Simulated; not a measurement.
Trial structure: Hexachlorodisiloxane, multiplicity 3.

```xyz
9

Cl     2.2429     0.1491    -1.7778
Si     1.5774     0.3613     0.0893
Cl     2.6171    -0.6701     1.3789
Cl     1.4160     2.2906     0.6088
O      0.0533    -0.2683     0.1551
Si    -1.5614    -0.4219    -0.0877
Cl    -2.0148     0.3350    -1.8473
Cl    -2.4316     0.6073     1.4319
Cl    -1.8989    -2.3829     0.0488
```
Charge 0, spin multiplicity 3.

Problem. What does the optimisation end at, by PBE0/def2-SVP, unrestricted as run?

Solution. After 43 energy evaluations the energy has fallen by 78.9 kcal/mol and it ends as a complex of Cl5OSi2 + Cl (closest contact O5···Cl8 2.6 Å). Against the intended bonding: No longer counted as bonds: Si6–Cl8 (2.03 → 3.21 Å). The end point (Cs): very flat minimum (lowest mode 1 cm⁻¹; its symmetry is not resolved).

Final geometry:
```xyz
9

Cl     2.0281    -0.3106    -1.5557
Si     1.2629     0.4139     0.1861
Cl     2.1969    -0.4507     1.7676
Cl     1.4853     2.4303     0.2568
O     -0.3434     0.0512     0.2498
Si    -1.7147    -0.6442    -0.4042
Cl    -2.0586     0.2613    -2.2236
Cl    -1.5362     0.8977     2.4009
Cl    -1.3202    -2.6488    -0.6777
```

At this level the state lies 105.6 kcal/mol above the end found at multiplicity 1. At the end point <S²> = 2.00. Which piece holds the spin is not read from the run. Distances between the pieces and their soft modes are only loosely converged. Bonds are judged by distance (1.2 times the sum of covalent radii, 1.32 for bridging hydrogen, 1.5 where pieces are held stiffly; atoms across a flat four-ring of two O, N, S or halogen bridges, and doubly bridged s-block atoms, are not joined).
